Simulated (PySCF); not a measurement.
PySCF was given this input:
```python
from pyscf import gto, scf, dft, tdscf

mol = gto.M(
    atom='''
C     0.218682   -0.911905   -0.599599
C    -0.917450   -1.409794   -0.292337
C    -1.352408    0.041488   -0.269582
C    -0.601998    1.031247    0.264213
Si    1.216139    0.460862    0.367338
H    -1.559058   -2.263591   -0.314711
H    -2.310376    0.196960   -0.753648
H    -0.971319    2.047651    0.245972
H     2.058013    1.235365   -0.526185
H     1.675836   -0.174669    1.589678
''',
    basis='6-31g',
    charge=1,
    spin=0,
    verbose=4,
)

mf = dft.RKS(mol)
mf.xc = 'm062x'
mf.kernel()
td = mf.TDA()
td.nstates = 5
td.kernel()
td.analyze()
```

Q: What does this run give for the nuclear repulsion energy, HOMO energy, lowest excitation energy found, excitation energies found, HOMO-LUMO gap?

A: 
```
Property                                                 Result
------------------------------  -------------------------------
nuclear repulsion energy                            191.9051 Eh
HOMO energy                                           -14.23 eV
lowest excitation energy found                          4.00 eV
excitation energies found       4.00, 5.11, 5.44, 6.40, 6.74 eV
HOMO-LUMO gap                                           7.38 eV
```
